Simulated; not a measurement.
Geometry optimisation, DFT PBE-D3(BJ), scalar-relativistic, plane waves, PAW.

The input (input.yaml):

```yaml
accuracy: low
crystal:
  lattice:
    - [8.662391, 0.0, 0.0]
    - [0.0, 8.662391, 0.0]
    - [0.0, 0.0, 8.662391]
  atoms:
    - { symbol: C, position: [0.3362841, 0.0115477, 0.2013492] }
    - { symbol: C, position: [0.4073557, 0.1326218, 0.202229] }
    - { symbol: H, position: [0.4696468, 0.2387378, 0.2030001] }
    - { symbol: H, position: [0.2739931, -0.0945683, 0.2005781] }
    - { symbol: C, position: [0.1755543, 0.7644131, -0.0147924] }
    - { symbol: C, position: [0.1587353, 0.6335105, 0.0330877] }
    - { symbol: H, position: [0.1439942, 0.5187803, 0.0750526] }
    - { symbol: H, position: [0.1902953, 0.8791434, -0.0567572] }
    - { symbol: C, position: [0.3394199, 0.4127382, 0.7782374] }
    - { symbol: C, position: [0.441837, 0.371142, 0.6916846] }
    - { symbol: H, position: [0.531601, 0.3346848, 0.615825] }
    - { symbol: H, position: [0.249656, 0.4491954, 0.854097] }
    - { symbol: C, position: [0.8415243, 0.4289902, 0.6094707] }
    - { symbol: C, position: [0.9036549, 0.3868029, 0.4908499] }
    - { symbol: H, position: [0.9581096, 0.3498276, 0.386884] }
    - { symbol: H, position: [0.7870696, 0.4659655, 0.7134365] }
    - { symbol: C, position: [0.4933565, 0.8362475, 0.5761024] }
    - { symbol: C, position: [0.4813071, 0.9609072, 0.6395504] }
    - { symbol: H, position: [0.4707463, 1.0701658, 0.6951597] }
    - { symbol: H, position: [0.5039173, 0.7269889, 0.520493] }
    - { symbol: O, position: [0.7328608, 0.7175792, 0.412919] }
    - { symbol: H, position: [0.7928134, 0.7480083, 0.5022601] }
    - { symbol: H, position: [0.6934442, 0.8141448, 0.3726265] }
    - { symbol: O, position: [-0.0041778, 0.0998926, 0.0685636] }
    - { symbol: H, position: [0.0223763, 0.1994933, 0.0252433] }
    - { symbol: H, position: [-0.0020476, 0.0307507, -0.0192824] }
    - { symbol: O, position: [0.1125975, 0.123643, 0.6019556] }
    - { symbol: H, position: [0.2069949, 0.114036, 0.5428039] }
    - { symbol: H, position: [0.1280596, 0.2162165, 0.6627269] }
    - { symbol: O, position: [0.0291138, 0.7185705, 0.5914249] }
    - { symbol: H, position: [0.0829699, 0.8041163, 0.639211] }
    - { symbol: H, position: [0.0928216, 0.6922925, 0.5033747] }
    - { symbol: O, position: [0.8399946, 0.6125752, 0.99835] }
    - { symbol: H, position: [0.9268481, 0.6748332, 0.965449] }
    - { symbol: H, position: [0.8571442, 0.5138513, 0.9487359] }
basis:
  ecutwfc: 420.0
kpoints:
  mp_grid: { grid: [1, 1, 1] }
hamiltonian:
  xc: pbe
  dispersion: d3bj
scf:
  occupations: { method: fermi_dirac, width: 0.05 }
  lower_state_search: "off"
relax:
  f_tol: 0.3
  max_steps: 15
  adjacent_minimum: "off"
```

Command:

```bash
$ dft run input.yaml --threads 1 --pin off --max-ram 3072MiB --backend cpu --events-out ev --progress --plain --runs-dir out
```

Q: Where does it end, and by what steps?

A: The run ended unconverged. The force dipped under the threshold on the way, but the program's further checks kept it going. Limits of this set-up: coarse k mesh, low accuracy level. After 14 steps the energy has fallen by 2.044 eV; O33 moved furthest, 1.57 Å.

```tsv
step	energy less start (eV)	largest force component (eV/Å)	accepted
0	0.0000	1.093	yes
1	-0.3844	1.458	yes
2	-0.6366	0.990	yes
3	-0.8421	0.831	yes
4	-0.9239	2.417	yes
5	-1.1605	1.689	yes
6	-1.3835	1.335	yes
7	-1.5025	1.525	yes
8	-1.6184	0.804	yes
9	-1.6939	0.777	yes
10	-1.7564	0.446	yes
11	-1.8543	0.297	yes
12	-1.9129	0.621	yes
13	-1.9756	0.455	yes
14	-2.0443	0.481	yes
```

```xyz
35
Lattice="8.6624 0.0000 0.0000 0.0000 8.6624 0.0000 0.0000 0.0000 8.6624" Properties=species:S:1:pos:R:3
C 2.739 0.650 1.534
C 3.251 1.745 1.453
H 3.731 2.705 1.391
H 2.312 -0.336 1.601
C 1.625 6.306 -0.111
C 1.231 5.701 0.863
H 0.878 5.163 1.726
H 1.990 6.831 -0.978
C 2.870 3.712 6.245
C 3.881 3.552 5.597
H 4.792 3.418 5.039
H 1.990 3.886 6.836
C 7.798 3.107 4.859
C 7.914 2.648 3.743
H 7.996 2.260 2.743
H 7.685 3.523 5.862
C 4.210 7.672 5.761
C 3.974 8.680 6.387
H 3.807 9.588 6.937
H 4.511 6.804 5.193
O 6.193 6.181 3.796
H 7.048 6.331 4.275
H 6.218 6.862 3.088
O 0.148 1.796 0.234
H 1.076 1.727 0.547
H 0.125 1.223 -0.564
O 0.732 0.577 5.906
H 1.683 0.643 5.686
H 0.295 1.266 5.350
O -0.067 6.628 5.264
H 0.216 7.562 5.442
H 0.712 6.187 4.890
O 7.530 4.041 7.757
H 7.963 4.886 7.969
H 8.019 3.369 8.287
```

The run took 47 s on 1 thread of Arm Neoverse V2, with other jobs on the host, peak memory 0.52 GiB.
